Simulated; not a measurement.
Reaction (formal exchange of groups at a Te–C bond): `[TeH]C1[O][AlH][SiH2]1` + `C#CN` → `NC#C[TeH]` + `C1[O][AlH][SiH2]1`

Isolated molecules relaxed with PBE0-D4/def2-TZVP; ΔE leaves out vibrations. CCSD(T)/CBS is the MP2 limit (def2-TZVPP, def2-QZVPP) plus CCSD(T) − MP2 in def2-TZVPP, frozen cores. This one scheme is used for every species. DFT in def2-TZVPP. B3LYP here is the variant with VWN-RPA as its local correlation; programs differ in this. Elements past krypton have def2 core potentials. For Te outer-core shells are correlated without core-valence functions, which leaves a few kJ/mol of doubt a bond. Each species was taken in one conformer, which may not be the lowest.

```json
{"level": "r2SCAN-D4", "ΔE (kcal/mol)": "-2.6", "difference from CCSD(T)/CBS": "-2.4"}
{"level": "PBE0-D4", "ΔE (kcal/mol)": "-2.6", "difference from CCSD(T)/CBS": "-2.4"}
{"level": "B3LYP-D4", "ΔE (kcal/mol)": "-1.8", "difference from CCSD(T)/CBS": "-1.6"}
{"level": "ωB97M-V", "ΔE (kcal/mol)": "-2.2", "difference from CCSD(T)/CBS": "-2.0"}
{"level": "PBE", "ΔE (kcal/mol)": "-3.5", "difference from CCSD(T)/CBS": "-3.3"}
{"level": "r2SCAN", "ΔE (kcal/mol)": "-2.9", "difference from CCSD(T)/CBS": "-2.7"}
{"level": "PBE0", "ΔE (kcal/mol)": "-3.8", "difference from CCSD(T)/CBS": "-3.6"}
{"level": "B3LYP", "ΔE (kcal/mol)": "-4.1", "difference from CCSD(T)/CBS": "-3.9"}
{"level": "HF/def2-TZVPP", "ΔE (kcal/mol)": "-5.4", "difference from CCSD(T)/CBS": "-5.2"}
{"level": "SCS-MP2/def2-TZVPP", "ΔE (kcal/mol)": "-2.0", "difference from CCSD(T)/CBS": "-1.8"}
{"level": "CCSD(T)/def2-TZVPP", "ΔE (kcal/mol)": "-1.8", "difference from CCSD(T)/CBS": "-1.6"}
{"level": "MP2/def2-QZVPP", "ΔE (kcal/mol)": "-0.1", "difference from CCSD(T)/CBS": "0.1"}
{"level": "SCS-MP2/def2-QZVPP", "ΔE (kcal/mol)": "-1.2", "difference from CCSD(T)/CBS": "-1.0"}
{"level": "HF/CBS(def2)", "ΔE (kcal/mol)": "-5.3", "difference from CCSD(T)/CBS": "-5.1"}
{"level": "MP2/CBS(def2)", "ΔE (kcal/mol)": "0.5", "difference from CCSD(T)/CBS": "0.7"}
{"level": "CCSD/CBS(def2)", "ΔE (kcal/mol)": "-1.0", "difference from CCSD(T)/CBS": "-0.8"}
{"level": "CCSD(T)/CBS", "ΔE (kcal/mol)": "-0.2", "difference from CCSD(T)/CBS": "0"}
```

Largest T1 diagnostic among the species: 0.016.

In def2-TZVPP, CCSD(T) changes the Hartree–Fock value by +3.6 kcal/mol (the triples alone add +0.7 kcal/mol) and MP2 changes it by +4.3 kcal/mol. The D4 term adds +2.4 kcal/mol with B3LYP and +1.2 kcal/mol with PBE0; it sums over pairs of atoms, weighted by their polarisabilities, and B3LYP, whose exchange is more repulsive, gets the larger term.

CCSD(T)/CBS has its own doubt, a few kJ/mol and more with outer-core shells, so smaller differences from it don't rank the levels.

Wall-clock times of runs on species here (6 to 10 atoms): PBE0-D4/def2-TZVPP single point (4 runs), 0.6 to 4.9 s each on 2 to 4 threads; r2SCAN-D4/def2-TZVPP single point (4 runs), 0.95 to 8 s each on 2 to 4 threads; wB97M-V/def2-TZVPP single point (4 runs), 1.9 to 19 s each on 2 to 4 threads; MP2/def2-QZVPP single point (3 runs), 14 to 29 s each on 2 to 4 threads; CCSD(T)/def2-TZVPP single point (4 runs), 3.3 s to 5 min each on 2 to 4 threads; CCSD(T)/def2-QZVPP single point, 2.9 min on 2 threads. They ran on Arm Neoverse V1 or Intel Xeon 6975P-C (where recorded). Some hosts were shared, and the program was a development build.
